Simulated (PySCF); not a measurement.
The vertical singlet excitations below were computed for one of the candidates. Method used: PySCF 2.14.0, density-fitted response routines, TDDFT CAM-B3LYP/def2-SVPD, vertical, gas phase, core orbitals frozen in the response. Geometries: PBE0-D3(BJ)/def2-SVP, one conformer each. Relativistic effects are left out although some hold elements past zinc.

```csv
state,E (eV),λ (nm),f
S1,6.70,185.0,0.047
S2,7.23,171.5,0.014
S3,7.38,167.9,0.0099
S4,7.60,163.2,0.022
S5,7.87,157.6,0.0086
S6,7.96,155.8,0.026
S7,8.12,152.8,0.064
S8,8.21,150.9,0.049
S9,8.38,147.9,0.025
S10,8.41,147.4,0.052
```

Triplets computed (Tamm–Dancoff): 6.30, 6.91, 7.10, 7.35 eV.

Task: Which candidate is it?
A. `CN1CC1(C)C`
B. `CCC(=O)O`
C. `C1CCCN1C`
D. `CC(C)[O][GeH2][NH2]`

Result: D. Its S1, at 6.70 eV, is the highest among the candidates; the nearest of the others has S1 at 6.42 eV. S1 is HOMO→LUMO (54%), HOMO-1→LUMO (28%). Löwdin shares by element: HOMO oxygen 39%, nitrogen 25%, carbon 7% or more, germanium 7% (atoms not listed hold the other 22%); LUMO germanium 43%, hydrogen 21% or more, nitrogen 10% (atoms not listed hold the other 26%). At the same level the other candidates give, for their lowest levels:
- `CN1CCCC1`: 5.99 eV (f 0.024); 6.79 eV (f 0.023); 6.93 eV (f 0.002); 7.25 eV (f 0.105); 7.70 eV (f 0.009); T1 5.78 eV; HOMO -7.49, LUMO 1.44 eV
- `CN1CC1(C)C`: 6.42 eV (f 0.008); 7.16 eV (f 0.003); 7.32 eV (f 0.007); 7.45 eV (f 0.054); 7.86 eV (f 0.009); HOMO -7.82, LUMO 1.33 eV
- `CCC(=O)O`: 5.97 eV (f 0.000); 7.61 eV (f 0.057); 8.41 eV (f 0.035); 8.51 eV (f 0.003); 8.89 eV (f 0.118); T1 5.46 eV; HOMO -9.74, LUMO 1.05 eV

Conformer computed: `[CH3:1][CH:2]([CH3:3])[O:4][GeH2:5][NH2:6]`: C1–C2–O4–Ge5 -157°, C2–O4–Ge5–N6 156°, H–N6–Ge5–O4 72°, H–N6–Ge5–O4 -55°.

Timing: 4 timed runs behind this (TDDFT CAM-B3LYP/def2-SVPD; inputs of 11 to 17 atoms) needed 51 s to 5.2 min of wall time each, on one thread (processor not recorded).
